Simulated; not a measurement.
The numbers below are computed, except where a source is named.
Mc, configuration [Rn] 5f14 6d10 7s2 7p1 6f2 (a chosen configuration; the ground configuration is not known). Level of theory: Dirac Kohn-Sham, PBE, spin-unpolarised, spherical densities, finite nucleus; open shells are shared between the two j in proportion to 2j + 1; Fermi nuclear charge, rms radius 6.1 fm (estimated from 0.836 A^(1/3) + 0.57 fm) (a radial shooting solver on a logarithmic mesh with Libxc functionals).

X-ray form factor f0, the Fourier transform of the density (f0(0) = 115):

sin(theta)/lambda (1/angstrom),f0 (electrons)
0.05,111.986
0.1,108.501
0.15,103.874
0.2,98.601
0.25,93.222
0.3,88.046
0.4,78.784
0.5,71.016
0.6,64.464
0.8,54.018
1,46.205
1.25,39.100
1.5,33.899
2,26.136

The calculation behind this needed 0.52 s (wall time) on one thread (processor not recorded).
